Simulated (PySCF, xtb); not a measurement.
C4H2Br2, SMILES C#C/C(Br)=C\Br.

Harmonic wavenumbers (cm⁻¹) from GFN2-xTB in xtb 6.7.1 at its own minimum, in rising order: 91, 157, 161, 208, 220, 386, 482, 597, 655, 675, 706, 766, 1000, 1223, 1596, 2239, 3100, 3396.

Q: What does PBE0-D3(BJ)/def2-SVP in PySCF give at its own minimum? (Estimate from the structure and the level; the computed values follow.)

A: 110, 168, 182, 230, 263, 443, 605, 686, 712, 715, 744, 816, 1036, 1271, 1658, 2235, 3255, 3488. Paired by order, the mean absolute difference is 54 cm⁻¹ and the zero-point energies are 25.2 and 26.6 kcal/mol.
